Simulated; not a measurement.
All-electron atom: neutral moscovium in [Rn] 5f14 6d10 7s2 7p3 (a chosen configuration; the ground configuration is not known).

All-electron calculation, scalar-relativistic Kohn-Sham, Wu-Cohen GGA, spin-polarised, spherical densities, finite nucleus; open shells are filled with parallel spins first (spin-orbit coupling, left out, can overturn this in heavy ions); Fermi nuclear charge, rms radius 6.1 fm (estimated from 0.836 A^(1/3) + 0.57 fm). Program: a radial shooting solver on a logarithmic mesh with Libxc functionals.

Energy parts (eV):
| part | energy |
|---|---|
| total | -1372093.19 |
| kinetic | 1861781.64 |
| electron-nucleus | -3697534.20 |
| Hartree | 483130.56 |
| exchange-correlation | -19471.19 |

Orbitals (lengths in bohr, moments of r in powers of bohr; r(max) is where P^2 peaks; r(90%) holds 90 % of the orbital's charge):
| orbital | occ. | eigenvalue (eV) | r(90%) | r(max) |
|---|---|---|---|---|
| 1s up | 1 | -206836.3 | 0.0179 | 0.004878 |
| 1s down | 1 | -206836.3 | 0.0179 | 0.004878 |
| 2s up | 1 | -42689.69 | 0.0621 | 0.03247 |
| 2s down | 1 | -42689.68 | 0.0621 | 0.03247 |
| 2p up | 3 | -31420.18 | 0.0662 | 0.03070 |
| 2p down | 3 | -31420.17 | 0.0662 | 0.03070 |
| 3s up | 1 | -11522.17 | 0.152 | 0.09459 |
| 3s down | 1 | -11522.15 | 0.152 | 0.09459 |
| 3p up | 3 | -8527.888 | 0.170 | 0.1042 |
| 3p down | 3 | -8527.876 | 0.170 | 0.1042 |
| 3d up | 5 | -6811.746 | 0.162 | 0.08664 |
| 3d down | 5 | -6811.735 | 0.162 | 0.08664 |
| 4s up | 1 | -3340.689 | 0.313 | 0.2100 |
| 4s down | 1 | -3340.673 | 0.313 | 0.2100 |
| 4p up | 3 | -2373.215 | 0.357 | 0.2376 |
| 4p down | 3 | -2373.198 | 0.357 | 0.2376 |
| 4d up | 5 | -1721.280 | 0.377 | 0.2407 |
| 4d down | 5 | -1721.263 | 0.377 | 0.2407 |
| 4f up | 7 | -1129.946 | 0.368 | 0.2023 |
| 4f down | 7 | -1129.930 | 0.368 | 0.2023 |
| 5s up | 1 | -893.9487 | 0.603 | 0.4170 |
| 5s down | 1 | -893.9188 | 0.603 | 0.4170 |
| 5p up | 3 | -569.5277 | 0.707 | 0.4818 |
| 5p down | 3 | -569.4997 | 0.707 | 0.4818 |
| 5d up | 5 | -329.5038 | 0.808 | 0.5290 |
| 5d down | 5 | -329.4684 | 0.808 | 0.5289 |
| 5f up | 7 | -111.7141 | 0.980 | 0.5768 |
| 5f down | 7 | -111.6654 | 0.980 | 0.5768 |
| 6s up | 1 | -176.3135 | 1.21 | 0.8168 |
| 6s down | 1 | -176.2348 | 1.21 | 0.8168 |
| 6p up | 3 | -85.7091 | 1.53 | 0.9938 |
| 6p down | 3 | -85.6296 | 1.53 | 0.9939 |
| 6d up | 5 | -21.6787 | 2.19 | 1.254 |
| 6d down | 5 | -21.3242 | 2.15 | 1.251 |
| 7s up | 1 | -18.7974 | 2.99 | 1.817 |
| 7s down | 1 | -17.7050 | 2.92 | 1.797 |
| 7p up | 3 | -4.8260 | 4.81 | 2.661 |
| 7p down | 0 | -2.9809 | 4.89 | 2.597 |

The highest occupied level is 7p up at -4.826 eV. The density falls to 0.001 e/bohr^3 at r = 4.88 bohr. The electron density at the nucleus is 5.379e+07 e/bohr^3 (large components only). The spin density at the nucleus is -186.0 e/bohr^3 (1s -4.4, 2s 2.2, 3s 1.2, 4s 0.2, 5s 1.0, 6s 0.9, 7s -187.0). Spin moment in Bohr magnetons: 3. Summed over all electrons, <r^2> = 94.45 bohr^2, which gives a Langevin (diamagnetic) susceptibility term of -74.8 x 10^-6 cm^3/mol.

Run on one thread of a shared host, so times are rough (Arm Neoverse V2): 0.4 s of CPU time, 0.4 s wall, 15 iterations on 2440 mesh points.
